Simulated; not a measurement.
Ionisation ladder of lawrencium, from Lr22+ to Lr43+. Each ion is in the ground configuration listed by NIST, and IE = E(next ion) - E(this ion). Method: Dirac Kohn-Sham, PBE, spin-unpolarised, spherical densities, point nucleus; open shells are shared between the two j in proportion to 2j + 1; computed with a radial shooting solver on a logarithmic mesh with Libxc functionals.

species           configuration  IE, Delta-SCF (eV)  -e(HOMO) (eV)   HOMO
Lr22+                  [Hg] 5f1              510.94         479.40  5f7/2
Lr23+    [Xe] 4f14 5d10 5f1 6s1              534.86         505.95  5f7/2
Lr24+        [Xe] 4f14 5d10 5f1              550.79         532.78  5f7/2
Lr25+            [Xe] 4f14 5d10                   ?         728.75  5d5/2
Lr26+             [Xe] 4f14 5d9              790.14         763.67  5d5/2
Lr27+             [Xe] 4f14 5d8              825.81         798.98  5d5/2
Lr28+             [Xe] 4f14 5d7                   ?         834.65  5d5/2
Lr29+             [Xe] 4f14 5d6              898.25         870.70  5d5/2
Lr30+             [Xe] 4f14 5d5              935.00         907.09  5d5/2
Lr31+             [Xe] 4f14 5d4              972.09         943.83  5d5/2
Lr32+             [Xe] 4f14 5d3              1009.5         980.91  5d5/2
Lr33+             [Xe] 4f14 5d2              1047.3         1018.3  5d5/2
Lr34+             [Xe] 4f14 5d1              1085.3         1056.0  5d5/2
Lr35+                 [Xe] 4f14              1327.4         1257.4  5p3/2
Lr36+    [Kr] 4d10 4f14 5s2 5p5              1369.0         1298.2  5p3/2
Lr37+    [Kr] 4d10 4f14 5s2 5p4              1410.9         1339.2  5p3/2
Lr38+    [Kr] 4d10 4f14 5s2 5p3                   ?         1380.5  5p3/2
Lr39+    [Kr] 4d10 4f14 5s2 5p2                   ?         1422.0  5p3/2
Lr40+    [Kr] 4d10 4f14 5s2 5p1              1537.9         1463.7  5p3/2
Lr41+        [Kr] 4d10 4f14 5s2              1782.7         1759.4  5s1/2
Lr42+        [Kr] 4d10 4f14 5s1              1829.5         1806.0  5s1/2
Lr43+            [Kr] 4d10 4f14              2177.9         2127.9  4f7/2

Estimate the withheld Delta-SCF values.

Answer. Lr25+: 754.85 eV (NIST 745); Lr28+: 861.85 eV (NIST 852); Lr38+: 1453.0 eV (NIST 1410); Lr39+: 1495.3 eV (NIST 1570).

Beside tabulated values, note that spin-unpolarised runs miss the spin-polarisation part of the exchange energy of open shells.

Time and hardware: 23 timed runs behind this took 0.12 to 0.19 s of wall time each (median 0.15 s), on one thread (processor not recorded).
